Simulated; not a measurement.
Reactions of CH₈S₂Si₂ (`[SiH3][SiH2]SCS`).

Calculated with an electronic-structure code (gas phase, PBE0-D4/def2-TZVP geometries, no zero-point term in ΔE). CCSD(T)/CBS is the MP2 limit (def2-TZVPP, def2-QZVPP) plus CCSD(T) − MP2 in def2-TZVPP, frozen cores. This one scheme is used for every species. DFT in def2-TZVPP. B3LYP here is the variant with VWN-RPA as its local correlation; programs differ in this. For Ge outer-core shells are correlated without core-valence functions, which leaves a few kJ/mol of doubt a bond. Scalar relativity is left out up to krypton. One conformer a species, not always the lowest. Close contacts that the SMILES don't draw, and that count in the energies: S···Al 2.50 Å in `[CH3][AlH][CH2]S`.

| reaction | CCSD(T)/CBS(def2) (kJ/mol) |
| --- | --- |
| `[SiH3][SiH2]SCS` + `CCN` → `CCNCS` + `[SiH3][SiH2]S` | 13 |
| `[SiH3][SiH2]SCS` + `COB(C)O` → `COB(C)O[SiH3]` + `[SiH3]SCS` | -83 |
| `[SiH3][SiH2]SCS` + `[CH3][AlH2]` → `[CH3][AlH][CH2]S` + `[SiH3][SiH2]S` | -69 |
| `[SiH3][SiH2]SCS` + `N1[SiH2]P1` → `[SiH3]N1[SiH2]P1` + `[SiH3]SCS` | -68 |
| `[SiH3][SiH2]SCS` + `N=C(O)[SiH3]` → `N=C(O)[SiH2][SiH3]` + `[SiH3]SCS` | 1 |
| `[SiH3][SiH2]SCS` + `C=CCO` → `C=CCO[SiH3]` + `[SiH3]SCS` | ? |
| `[SiH3][SiH2]SCS` + `[BH2][GeH2][SiH2][SiH3]` → `[SiH3][SiH2][GeH2][SiH2][SiH3]` + `BSCS` | ? |
| `[SiH3][SiH2]SCS` + `C#CN` → `[SiH3]SCS` + `C#CN[SiH3]` | -45 |
| `[SiH3][SiH2]SCS` + `COB(O)S` → `COB(S)O[SiH3]` + `[SiH3]SCS` | ? |
| `[SiH3][SiH2]SCS` + `N[BH][GeH3]` → `NB[SiH2][SiH3]` + `SC[S][GeH3]` | 26 |

Fill in the missing values. (An estimate is asked.)

Computed: `[SiH3][SiH2]SCS` + `C=CCO` → `C=CCO[SiH3]` + `[SiH3]SCS`: -77.2 kJ/mol; `[SiH3][SiH2]SCS` + `[BH2][GeH2][SiH2][SiH3]` → `[SiH3][SiH2][GeH2][SiH2][SiH3]` + `BSCS`: -80.6 kJ/mol; `[SiH3][SiH2]SCS` + `COB(O)S` → `COB(S)O[SiH3]` + `[SiH3]SCS`: -80.8 kJ/mol.

Largest T1 diagnostic: 0.015, for `N=C(O)[SiH2][SiH3]`.

Wall-clock times of runs on species here (6 to 17 atoms): PBE0-D4/def2-TZVPP single point (25 runs), 0.6 to 17 s each on 2 to 4 threads, plus one NVIDIA H100 GPU for 3 of the runs; CCSD(T)/def2-QZVPP single point (3 runs), 25 s to 6.2 min each on 2 threads, plus one NVIDIA H100 GPU for one of the runs. They ran on various AMD EPYC, Arm Neoverse and Intel Xeon processors (where recorded). Some hosts and some GPUs were shared, so the times are rough. The program was a development build.
